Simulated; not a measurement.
A set of 12 reactions (group exchange), with CCSD(T)/CBS values in kJ/mol:

| reaction | ΔE |
| --- | --- |
| `[GeH3][GeH2][GeH2][GeH2][GeH3]` + `[OH][GeH]([GeH3])[GeH3]` → `[OH][Ge]([GeH3])([GeH3])[GeH3]` + `[GeH3][GeH2][GeH2][GeH3]` | 1.4 |
| `F[SiH2][SiH](F)Br` + `COCOC=O` → `COC[SiH2]F` + `O=CO[SiH](F)Br` | -142.4 |
| `[GeH3][GeH2][SiH2][GeH2][GeH3]` + `[OH][GeH2][OH]` → `[OH][GeH]([OH])[GeH3]` + `[GeH3][SiH2][GeH2][GeH3]` | 14.4 |
| `CCCC(=O)OC` + `C[CH2][SnH3]` → `CC[CH2][SnH3]` + `CCC(=O)OC` | -2.8 |
| `[CH3][InH][C]#N` + `B1C=N1` → `CC1=NB1` + `N#[C][InH2]` | -0.6 |
| `CN([SiH3])[SiH2]F` + `C=C[SiH3]` → `C=C([SiH3])[SiH3]` + `CN[SiH2]F` | 46.6 |
| `C[Si](S)(Cl)Cl` + `C#C` → `C#C[Si](C)(Cl)Cl` + H₂S | 21.8 |
| `C#CN[AsH][SiH3]` + CH₄ → `C[AsH][SiH3]` + `C#CN` | -2.9 |
| `[SiH3]OC([SiH3])S` + `C/C=C(\N)O` → `C/C=C(\O)[SiH3]` + `NC(S)O[SiH3]` | 0.9 |
| `C/C=C(\F)[SeH]` + `C=CCN` → `C=CC(N)[SeH]` + `C/C=C\F` | -17.0 |
| `NC(=S)[SeH]` + `CNBCl` → `ClB[SeH]` + `CNC(N)=S` | 27.2 |
| `C#C[O][Zn][CH3]` + `CCN` → `[CH3][Zn][NH2]` + `C#COCC` | 58.7 |

Program: an electronic-structure code. Geometries: PBE0-D4/def2-TZVP. ΔE: electronic, gas phase. CCSD(T)/CBS is the MP2 limit (def2-TZVPP, def2-QZVPP) plus CCSD(T) − MP2 in def2-TZVPP, frozen cores. This one scheme is used for every species. Double bonds are as drawn, so ΔE can hold a change between cis and trans. Functionals use def2-TZVPP. B3LYP here is the variant with VWN-RPA as its local correlation; programs differ in this. def2 core potentials past Kr. For As, Br, Ge, In, Se, Sn outer-core shells are correlated without core-valence functions, which leaves a few kJ/mol of doubt a bond. Scalar relativity is left out up to krypton. One conformer a species, not always the lowest.

Problem. Give the mean, mean absolute and largest difference (level minus CCSD(T)/CBS, kJ/mol) for: PBE-D4, r2SCAN-D4, ωB97X-V, ωB97M-V, PBE, r2SCAN, PBE0, B3LYP, MP2/def2-TZVPP, CCSD/def2-TZVPP, HF/def2-QZVPP, HF/CBS(def2), MP2/CBS(def2), CCSD/CBS(def2). (An estimate is asked.)

Solution. Computed: 
```tsv
level	mean	mean absolute	largest
PBE-D4	1.0	6.1	25.3
r2SCAN-D4	-0.3	3.5	-10.9
ωB97X-V	0.0	3.7	11.1
ωB97M-V	-0.5	2.3	-8.1
PBE	0.6	6.5	27.9
r2SCAN	-0.4	3.7	-10.8
PBE0	0.0	6.0	20.0
B3LYP	0.0	5.3	12.6
MP2/def2-TZVPP	0.0	2.5	-8.0
CCSD/def2-TZVPP	-0.3	1.8	-5.3
HF/def2-QZVPP	-1.4	6.5	18.5
HF/CBS(def2)	-1.4	6.5	18.6
MP2/CBS(def2)	-0.1	2.7	-10.2
CCSD/CBS(def2)	-0.4	1.1	-3.0
```

The largest T1 diagnostic in the set is 0.016, for `C#C[O][Zn][CH3]` (customary mark 0.02).

CCSD(T)/CBS is a level of theory with its own doubt, and the functionals carry their triple-zeta basis error, so these figures describe this set and don't rank the functionals.

Wall times of runs on species here (3 to 17 atoms): PBE-D4/def2-TZVPP single point (48 runs), 0.2 to 24 s each on 2 to 6 threads, plus one NVIDIA H100 GPU for 6 of the runs; B97M-V/def2-TZVPP single point (32 runs), 0.55 to 31 s each on 2 to 6 threads, plus one NVIDIA H100 GPU for 5 of the runs; MP2/def2-QZVPP single point (40 runs), 5 to 51 s each on 2 to 6 threads, plus one NVIDIA H100 GPU for 9 of the runs; PBE0-D4/def2-TZVP vibrational analysis (29 runs), 1.7 s to 5.2 min each on 2 to 4 threads, plus one NVIDIA H100 GPU for 5 of the runs. They ran on various AMD EPYC, Arm Neoverse and Intel Xeon processors (where recorded). Some hosts and some GPUs were shared, and the program was a development build.
